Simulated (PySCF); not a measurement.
Ionisation energy of Es⁸⁵⁺ by level of theory

Es⁸⁵⁺ [Ne] 3s2 3p2 [3p1/2^2, M_J = 0] → Es⁸⁶⁺ [Ne] 3s2 3p1 [3p1/2^1, M_J = 1/2], as a difference of total energies. Computed with PySCF 2.14 in an even-tempered Gaussian basis (17 s from 37 bohr⁻², ratio 2.4; 15 p from 48 bohr⁻², ratio 2.4; 4 d from 160 bohr⁻², ratio 2.6; 4 f from 240 bohr⁻², ratio 2.6), with the two-component X2C-1e Hamiltonian. Correlated levels: 1s2 frozen; the 50 highest virtual spinors dropped. "Screened" scales the spin-orbit matrix elements by Boettger's factors to mimic the two-electron term; Breit and QED terms are absent.

```
                    method  ionisation energy (eV)
           GHF (spin-free)                 12714.0
          GMP2 (spin-free)                 12715.0
 GHF (screened spin-orbit)                 13832.6
GMP2 (screened spin-orbit)                 13834.4
```

Breit and QED terms and the two-electron picture change are absent.

The spin-free rows relax to the high-spin LS determinant and lack the spin-orbit shift.

The labels give the starting determinants; with spin-orbit coupling the two ends relaxed to ⟨J²⟩ = 0.00, ⟨L²⟩ = 1.40, ⟨S²⟩ = 1.40 and ⟨J²⟩ = 0.75, ⟨L²⟩ = 2.10, ⟨S²⟩ = 0.85.

For comparison: 13810 ± 220 eV (theoretical estimate listed by NIST; NIST Atomic Spectra Database, ionization energies).
